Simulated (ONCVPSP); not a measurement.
## LDA (Perdew-Zunger) ONCV dataset for astatine (At), scalar-relativistic all-electron reference.

ONCVPSP 4.0.1 input, shortened (lines: element, Z, core and valence counts, functional; n l f; lmax; l rc ep ncon nbas qcut; lloc lpopt rc5 dvloc0; l nproj debl; icmod fcfact rcfact), LDA (Perdew-Zunger), scalar-relativistic:

```
  At 85.00   10    5        3      upf
    1    0    2.00
    2    0    2.00
    2    1    6.00
    3    0    2.00
    3    1    6.00
    3    2   10.00
    4    0    2.00
    4    1    6.00
    4    2   10.00
    4    3   14.00
    5    0    2.00
    5    1    6.00
    5    2   10.00
    6    0    2.00
    6    1    3.00
    2
    0    1.05    0.00    4    8   14.60
    1    1.45    0.00    3    7    8.70
    2    1.35    0.00    4    9    9.80
    4    5    0.80    4.00
    0    2    2.30
    1    3    2.70
    2    1    1.60
    0    0.00    0.00
```

Q: Does this generation succeed?

A: No. ONCVPSP 4.0.1 stopped with "ERROR pspot: first pseudo wave function has node, program will stop": the optimised pseudo-wave of the first projector has a node, so the radial equation cannot be inverted for a potential. It happened in the s channel.

Timing: the ONCVPSP run behind this lasted 0.16 s of wall time on one thread (processor not recorded).
